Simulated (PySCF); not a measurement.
Isomers of C4H5ClOSi. The calculation used PBE0-D3(BJ)/def2-SVP geometry optimisation, gas phase in PySCF 2.14.0. One conformer each; no zero-point energy, no entropy. No frequencies were run at this level. Point groups hold within 0.08 Å.

Task: Rank from lowest to highest electronic energy at this level (kcal/mol).
A. `[O:1]=[C:2]1[CH:3]=[CH:4][Si@@H:5]([Cl:6])[CH2:7]1` with O1–C2–C3–C4 -170°, C3–C4–Si5–Cl6 -124°, C4–Si5–C7–C2 11°, O1–C2–C7–Si5 166°
B. `[O:1]=[C:2]=[C:3]([Cl:4])/[CH:5]=[CH:6]/[SiH3:7]` with C2–C3–C5–C6 -179°
C. `[CH2:1]=[C:2]([SiH3:3])[C:4]([Cl:5])=[C:6]=[O:7]` with C1–C2–C4–Cl5 -1°

Result: A (0.0), B (72.2), C (74.5).

As drawn, the highest has cumulated double bonds, which the lowest lacks. Neighbours under 2.5 kcal/mol apart (O=C=C(Cl)/C=C/[SiH3] and C=C([SiH3])C(Cl)=C=O) can change places with a better method, another conformer or zero-point energy.

```csv
SMILES,E (Eh),E rel (kcal/mol),dipole (D),point group,"A, B, C (MHz)"
O=C1C=C[Si@@H](Cl)C1,-979.46304,0.0,1.75,C1,"4394, 1061, 940.8"
O=C=C(Cl)/C=C/[SiH3],-979.34796,72.2,0.46,Cs,"3097, 803.0, 642.4"
C=C([SiH3])C(Cl)=C=O,-979.34434,74.5,0.98,Cs,"2271, 1381, 867.5"
```

Task: How do the relative energies change in single points at KT3/pcSseg-1 (no added dispersion term) on the same geometries?

Result: 
| SMILES | PBE0-D3(BJ)/def2-SVP (kcal/mol) | KT3/pcSseg-1 (kcal/mol) | shift |
| --- | --- | --- | --- |
| O=C1C=C[Si@@H](Cl)C1 | 0.0 | 0.0 | 0.0 |
| O=C=C(Cl)/C=C/[SiH3] | 72.2 | 70.0 | -2.2 |
| C=C([SiH3])C(Cl)=C=O | 74.5 | 73.3 | -1.2 |

Each column counts from its own lowest isomer. The order is unchanged; the largest shift is 2.2 kcal/mol.

Wall times with 12 atoms in the input: KT3/pcSseg-1 NMR shielding (3 runs), 16 to 25 s each; PBE0-D3(BJ)/def2-SVP geometry optimisation (3 runs), 37 to 64 s each. They ran on one thread of Arm Neoverse V1 or Intel Xeon 6975P-C. Each time covers all that its run computed. The hosts were shared with other jobs, which can slow a run.
